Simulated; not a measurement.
Results at the PBE0-D4/def2-TZVP geometry: HOMO energy (PBE0/def2-TZVPP) -7.47 eV; size of the dipole moment (B3LYP/def2-TZVPP) 1.64 D; LUMO energy (PBE0/def2-TZVPP) -1.61 eV.

Q: Which molecule gave them?
A. `C[SiH]1N=C1F`
B. `[CH2]1O[CH2][GeH2]1`
C. `OB(O)CF`
D. `C[CH](F)[AlH2]`

A: D. The others give `OB(O)CF`: -8.84, 3.71, 0.14; `C[SiH]1N=C1F`: -7.23, 3.60, -0.51; `[CH2]1O[CH2][GeH2]1`: -7.34, 1.47, 0.07.

B3LYP here is the variant with VWN-RPA as its local correlation; programs differ in this.

Wall-clock times of runs on species here: PBE0-D4/def2-TZVP vibrational analysis (3 runs), 2.3 to 3.3 min each. They ran on 2 threads of Arm Neoverse V1. Shared hosts; development build.
